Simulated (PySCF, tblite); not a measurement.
C6H8O3.
Structure used (GFN2-xTB), in Å, numbered top down from 1:
```
atom  x, y, z in Å
C1    -0.3108    2.7235   -0.1105
C2    -0.1238    1.4638   -0.4009
C3     0.8412    0.3413   -0.4278
C4     1.3576   -0.1932    0.8491
O5     0.8447   -0.1120    1.9323
O6     2.5381   -0.8221    0.6591
C7    -0.6625    0.1701   -0.7908
O8    -1.5284   -0.4914    0.0521
C9    -1.4482   -1.8952   -0.0429
H10    0.4985    3.3512    0.2237
H11   -1.2842    3.1767   -0.1940
H12    1.5501    0.2634   -1.2429
H13    2.8716   -1.1552    1.5066
H14   -0.8347   -0.0264   -1.8528
H15   -1.6697   -2.2353   -1.0621
H16   -2.1913   -2.2904    0.6455
H17   -0.4552   -2.2567    0.2464
```

Jobs on this species (17 atoms, 68 electrons) with PySCF (density fitting) and tblite. Hardware of each: one thread, Intel Xeon Platinum 8259CL at 2.50 GHz (x86_64) (shared host). The host was shared with other jobs, so the times are rough.

```tsv
level and settings	work	basis functions	SCF cycles	wall time
PBE0/pcSseg-1	shieldings, ring-centre shieldings, charges and field gradients	193	?	?
GFN2-xTB	Hessian by finite differences	–	–	–
GFN2-xTB	L-BFGS relaxation	–	–	–
```

**Question.** Fill in the missing figures.

**Answer.** 
- PBE0/pcSseg-1; shieldings, ring-centre shieldings, charges and field gradients: 52 s, 14 SCF cycles
